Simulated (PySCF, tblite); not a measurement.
Isomers of C5H6ClFS, one GFN2-xTB conformer each. Single-point energies are computed at PBE0/pcSseg-1 (PySCF, gas phase, no added dispersion term), electronic only.

```json
{"SMILES": "C=C[C@@](F)(Cl)C(C)=S", "GFN2-xTB relative energy (kcal/mol)": "30.4"}
{"SMILES": "F[C@@]1(Cl)CCCC1=S", "GFN2-xTB relative energy (kcal/mol)": "1.5"}
{"SMILES": "F[C@@H]1CC(=S)[C@@H](Cl)C1", "GFN2-xTB relative energy (kcal/mol)": "0.0"}
```

Conformers: `[CH2:1]=[CH:2][C@@:3]([F:4])([Cl:5])[C:6]([CH3:7])=[S:8]` with C1–C2–C3–F4 -7°, C2–C3–C6–C7 154°; `[F:1][C@@:2]1([Cl:3])[CH2:4][CH2:5][CH2:6][C:7]1=[S:8]` with F1–C2–C4–C5 159°, C2–C4–C5–C6 -37°, C4–C5–C6–C7 27°, C5–C6–C7–S8 175°; `[F:1][C@@H:2]1[CH2:3][C:4](=[S:5])[C@@H:6]([Cl:7])[CH2:8]1` with F1–C2–C3–C4 -141°, C2–C3–C4–S5 179°, C3–C4–C6–Cl7 -95°, C4–C6–C8–C2 -33°.

Task: What does PBE0/pcSseg-1 give for the same structures?

Result: 
```tsv
SMILES	PBE0/pcSseg-1 E (Eh)	PBE0/pcSseg-1 (kcal/mol)	GFN2-xTB (kcal/mol)	point group
F[C@@]1(Cl)CCCC1=S	-1151.67609	0.0	1.5	C1
F[C@@H]1CC(=S)[C@@H](Cl)C1	-1151.67594	0.1	0.0	C1
C=C[C@@](F)(Cl)C(C)=S	-1151.64214	21.3	30.4	C1
```

GFN2-xTB puts F[C@@H]1CC(=S)[C@@H](Cl)C1 lowest instead; measured from each level's own lowest isomer, the values differ by up to 9.1 kcal/mol (C=C[C@@](F)(Cl)C(C)=S: 30.4 against 21.3). As drawn, the highest has a C=C bond outside aromatic rings, which the lowest lacks. Neighbours under 2.5 kcal/mol apart (F[C@@]1(Cl)CCCC1=S and F[C@@H]1CC(=S)[C@@H](Cl)C1) can change places with a better method, another conformer or zero-point energy.

Task: Which frontier levels, dipoles and rotational constants go with these structures?

Result: 
```tsv
SMILES	HOMO (eV, PBE0/pcSseg-1)	LUMO (eV)	dipole (D)	A, B, C (MHz)
F[C@@]1(Cl)CCCC1=S	-6.76	-2.77	3.89	1725, 1397, 1075
F[C@@H]1CC(=S)[C@@H](Cl)C1	-6.82	-2.78	1.43	1768, 1175, 794.5
C=C[C@@](F)(Cl)C(C)=S	-6.93	-2.81	1.35	1690, 1187, 1039
```

Task: What happens when harmonic zero-point energies from GFN2-xTB frequencies are added?

Result: 
| SMILES | ZPE (kcal/mol) | electronic (kcal/mol) | with ZPE (kcal/mol) |
| --- | --- | --- | --- |
| F[C@@]1(Cl)CCCC1=S | 62.2 | 0.0 | 0.0 |
| F[C@@H]1CC(=S)[C@@H](Cl)C1 | 62.2 | 0.1 | 0.1 |
| C=C[C@@](F)(Cl)C(C)=S | 59.4 | 21.3 | 18.5 |

The zero-point energies span 2.8 kcal/mol. The order is unchanged.

Wall times with 14 atoms in the input: PBE0/pcSseg-1 NMR shielding in PySCF (3 runs), 45 to 80 s each. They ran on one thread of Intel Xeon at 2.7 GHz. The times give a sense of scale. The hosts were shared with other jobs.
